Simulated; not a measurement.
`CSC(C)F` and `CC(F)BF` differ in one atom or group.

PBE0-D4/def2-TZVP geometries, multiplicity 1. Each molecule was computed in one conformer, which needn't be the lowest.

| property | `CSC(C)F` |
| --- | --- |
| HOMO energy (ωB97M-V/def2-TZVPP) / eV | -9.00 |
| HOMO–LUMO gap (PBE0/def2-TZVPP) / eV | 7.55 |
| LUMO energy (PBE0/def2-TZVPP) / eV | 0.80 |
| size of the dipole moment (ωB97M-V/def2-TZVPP) / D | 1.87 |
| HOMO energy (PBE0/def2-TZVPP) / eV | -6.76 |
| LUMO energy (B3LYP/def2-TZVPP) / eV | 0.49 |

Question: What does the change do to each property? (An estimate is asked.)

Answer: The calculation gave: 
```csv
property,`CC(F)BF`,shift
HOMO energy (ωB97M-V/def2-TZVPP) / eV,-10.96,-1.96
HOMO–LUMO gap (PBE0/def2-TZVPP) / eV,7.60,0.05
LUMO energy (PBE0/def2-TZVPP) / eV,-1.00,-1.80
size of the dipole moment (ωB97M-V/def2-TZVPP) / D,1.21,-0.66
HOMO energy (PBE0/def2-TZVPP) / eV,-8.60,-1.84
LUMO energy (B3LYP/def2-TZVPP) / eV,-1.28,-1.77
```

Dipoles are sizes alone; their direction can turn.

B3LYP here is the variant with VWN-RPA as its local correlation; programs differ in this.

Positive LUMOs are unbound, so they and the gaps depend on the basis.

Wall-clock times of runs on species here (10 to 12 atoms): PBE0-D4/def2-TZVPP single point (2 runs), 1.6 to 2.6 s each; wB97M-V/def2-TZVPP single point (2 runs), 7 to 10 s each; PBE0-D4/def2-TZVP relaxation (2 runs), 23 to 26 s each. They ran on 4 threads of Arm Neoverse V2. The hosts were shared, so the times are rough. The program was a development build.
